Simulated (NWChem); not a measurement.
|  | SMILES | formula | geometry optimised at |
|---|---|---|---|
| A | [OH][MgH] | MgH2O | PBE0/def2-SVP |
| B | [SiH3][GeH] | GeSiH4, singlet | PBE0/def2-SVP |
| C | [SiH3][PbH] | PbSiH4, singlet | PBE0/def2-SVP |
| D | [BeH][OH] | BeH2O | PBE0/def2-SVP |

Q: Rank by vertical ionisation energy (ΔSCF), lowest first, as NWChem gives it at CAM-B3LYP/def2-SVP; def2 core potentials past Kr.

A: C (8.42 eV), B (8.83 eV), A (10.87 eV), D (12.76 eV)
